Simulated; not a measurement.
Geometry optimisation, DFT PBE-D3(BJ), scalar-relativistic, plane waves, PAW.

Input:

```yaml
crystal:
  lattice:
    - [7.67918, 0.0, 0.0]
    - [0.0, 15.358359, 0.0]
    - [0.0, 0.0, 19.2555]
  atoms:
    - { symbol: H, position: [0.409392, 0.0, 0.0519332] }
    - { symbol: H, position: [0.090608, 0.0, 0.0519332] }
    - { symbol: H, position: [0.909392, 0.0, 0.0519332] }
    - { symbol: H, position: [0.590608, 0.0, 0.0519332] }
    - { symbol: H, position: [0.409392, 0.25, 0.0519332] }
    - { symbol: H, position: [0.090608, 0.25, 0.0519332] }
    - { symbol: H, position: [0.909392, 0.25, 0.0519332] }
    - { symbol: H, position: [0.590608, 0.25, 0.0519332] }
    - { symbol: H, position: [0.409392, 0.5, 0.0519332] }
    - { symbol: H, position: [0.090608, 0.5, 0.0519332] }
    - { symbol: H, position: [0.909392, 0.5, 0.0519332] }
    - { symbol: H, position: [0.590608, 0.5, 0.0519332] }
    - { symbol: H, position: [0.409392, 0.75, 0.0519332] }
    - { symbol: H, position: [0.090608, 0.75, 0.0519332] }
    - { symbol: H, position: [0.909392, 0.75, 0.0519332] }
    - { symbol: H, position: [0.590608, 0.75, 0.0519332] }
    - { symbol: Si, position: [0.25, 0.0, 0.0968814] }
    - { symbol: Si, position: [0.75, 0.0, 0.0968814] }
    - { symbol: Si, position: [0.25, 0.25, 0.0968814] }
    - { symbol: Si, position: [0.75, 0.25, 0.0968814] }
    - { symbol: Si, position: [0.25, 0.5, 0.0968814] }
    - { symbol: Si, position: [0.75, 0.5, 0.0968814] }
    - { symbol: Si, position: [0.25, 0.75, 0.0968814] }
    - { symbol: Si, position: [0.75, 0.75, 0.0968814] }
    - { symbol: Si, position: [0.25, 0.125, 0.1673807] }
    - { symbol: Si, position: [0.75, 0.125, 0.1673807] }
    - { symbol: Si, position: [0.25, 0.375, 0.1673807] }
    - { symbol: Si, position: [0.75, 0.375, 0.1673807] }
    - { symbol: Si, position: [0.25, 0.625, 0.1673807] }
    - { symbol: Si, position: [0.75, 0.625, 0.1673807] }
    - { symbol: Si, position: [0.25, 0.875, 0.1673807] }
    - { symbol: Si, position: [0.75, 0.875, 0.1673807] }
    - { symbol: Si, position: [0.0, 0.125, 0.2378801] }
    - { symbol: Si, position: [0.5, 0.125, 0.2378801] }
    - { symbol: Si, position: [0.0, 0.375, 0.2378801] }
    - { symbol: Si, position: [0.5, 0.375, 0.2378801] }
    - { symbol: Si, position: [0.0, 0.625, 0.2378801] }
    - { symbol: Si, position: [0.5, 0.625, 0.2378801] }
    - { symbol: Si, position: [0.0, 0.875, 0.2378801] }
    - { symbol: Si, position: [0.5, 0.875, 0.2378801] }
    - { symbol: Si, position: [0.0, 0.0, 0.3083794] }
    - { symbol: Si, position: [0.5, 0.0, 0.3083794] }
    - { symbol: Si, position: [0.0, 0.25, 0.3083794] }
    - { symbol: Si, position: [0.5, 0.25, 0.3083794] }
    - { symbol: Si, position: [0.0, 0.5, 0.3083794] }
    - { symbol: Si, position: [0.5, 0.5, 0.3083794] }
    - { symbol: Si, position: [0.0, 0.75, 0.3083794] }
    - { symbol: Si, position: [0.5, 0.75, 0.3083794] }
    - { symbol: Si, position: [0.25, 0.0484534, 0.3768014] }
    - { symbol: Si, position: [0.75, 0.0484534, 0.3768014] }
    - { symbol: Si, position: [0.25, 0.2015466, 0.3581055] }
    - { symbol: Si, position: [0.75, 0.2015466, 0.3581055] }
    - { symbol: Si, position: [0.25, 0.5484534, 0.3768014] }
    - { symbol: Si, position: [0.75, 0.5484534, 0.3768014] }
    - { symbol: Si, position: [0.25, 0.7015466, 0.3581055] }
    - { symbol: Si, position: [0.75, 0.7015466, 0.3581055] }
    - { symbol: Cl, position: [0.012854, 0.3734597, 0.433928] }
    - { symbol: H, position: [-0.022458, 0.2973474, 0.4572979] }
basis:
  ecutwfc: 420.0
kpoints:
  mp_grid: { grid: [2, 1, 1] }
hamiltonian:
  xc: pbe
  dispersion: d3bj
  pseudopotentials: { kind: paw, paw: { folder: soft_1 } }
scf:
  occupations: { method: fermi_dirac, width: 0.02 }
  lower_state_search: "off"
relax:
  f_tol: 0.03
  max_steps: 60
  adjacent_minimum: "off"
  constraints:
    - { sites: [0, 1, 2, 3, 4, 5, 6, 7, 8, 9, 10, 11, 12, 13, 14, 15, 16, 17, 18, 19, 20, 21, 22, 23] }
```

Command:

```bash
$ dft run input.yaml --threads 4 --pin off --max-ram 10240MiB --backend cpu --events-out ev --progress --plain --runs-dir out
```

Where does it end, and by what steps?

The forces met the threshold. The force dipped under the threshold on the way, but the program's further checks kept it going. Limits of this set-up: coarse k mesh, thin slab, slab without dipole correction, a typed lattice constant that wasn't relaxed here. After 24 steps the energy has fallen by 1.841 eV; Cl57 moved furthest, 1.89 Å.

| step | energy less start (eV) | largest force component (eV/Å) | accepted |
| --- | --- | --- | --- |
| 0 | 0.0000 | 1.143 | yes |
| 1 | -0.9700 | 0.708 | yes |
| 2 | -1.3610 | 0.900 | yes |
| 3 | -1.6311 | 1.005 | yes |
| 4 | -1.7684 | 0.530 | yes |
| 5 | -1.8059 | 0.395 | yes |
| 6 | -1.7382 | 0.347 | no |
| 7 | -1.8183 | 0.108 | yes |
| 8 | -1.8204 | 0.164 | yes |
| 9 | -1.8246 | 0.116 | yes |
| 10 | -1.8258 | 0.168 | yes |
| 11 | -1.8265 | 0.280 | yes |
| 12 | -1.8286 | 0.030 | yes |
| 13 | -1.8286 | 0.031 | yes |
| 14 | -1.4444 | 0.785 | no |
| 15 | -1.8291 | 0.013 | yes |
| 16 | -1.8299 | 0.014 | yes |
| 17 | -1.8306 | 0.033 | yes |
| 18 | -1.8318 | 0.009 | yes |
| 19 | -1.8318 | 0.009 | yes |
| 20 | -1.8322 | 0.103 | yes |
| 21 | -1.8349 | 0.150 | yes |
| 22 | -1.8378 | 0.090 | yes |
| 23 | -1.8413 | 0.026 | yes |
| 24 | -1.8413 | 0.026 | yes |

```xyz
58
Lattice="7.6792 0.0000 0.0000 0.0000 15.3584 0.0000 0.0000 0.0000 19.2555" Properties=species:S:1:pos:R:3
H 3.144 0.000 1.000
H 0.696 0.000 1.000
H 6.983 0.000 1.000
H 4.535 0.000 1.000
H 3.144 3.840 1.000
H 0.696 3.840 1.000
H 6.983 3.840 1.000
H 4.535 3.840 1.000
H 3.144 7.679 1.000
H 0.696 7.679 1.000
H 6.983 7.679 1.000
H 4.535 7.679 1.000
H 3.144 11.519 1.000
H 0.696 11.519 1.000
H 6.983 11.519 1.000
H 4.535 11.519 1.000
Si 1.920 0.000 1.865
Si 5.759 0.000 1.865
Si 1.920 3.840 1.865
Si 5.759 3.840 1.865
Si 1.920 7.679 1.865
Si 5.759 7.679 1.865
Si 1.920 11.519 1.865
Si 5.759 11.519 1.865
Si 1.917 1.922 3.145
Si 5.753 1.921 3.145
Si 1.920 5.755 3.272
Si 5.760 5.755 3.271
Si 1.920 9.602 3.148
Si 5.761 9.602 3.148
Si 1.920 13.434 3.275
Si 5.759 13.435 3.277
Si -0.006 1.844 4.435
Si 3.835 1.849 4.445
Si 0.000 5.783 4.672
Si 3.840 5.784 4.672
Si 0.001 9.525 4.447
Si 3.841 9.528 4.446
Si 0.002 13.464 4.680
Si 3.838 13.467 4.682
Si 0.006 0.093 5.982
Si 3.830 0.094 5.988
Si -0.001 3.748 5.899
Si 3.842 3.758 5.917
Si -0.001 7.761 5.981
Si 3.844 7.764 5.978
Si 0.001 11.433 5.926
Si 3.841 11.434 5.927
Si 1.915 0.493 7.347
Si 5.760 0.488 7.320
Si 1.920 2.710 6.684
Si 5.762 2.699 6.677
Si 1.922 8.154 7.320
Si 5.760 8.151 7.331
Si 1.921 10.367 6.680
Si 5.760 10.363 6.679
Cl 1.536 4.881 9.247
H 1.128 3.763 9.751
```

Whether the end is a true minimum wasn't checked by a vibrational analysis.

Time of the run: 3.9 min on 4 threads of Arm Neoverse V2, with other jobs on the host, peak memory 3.6 GiB.
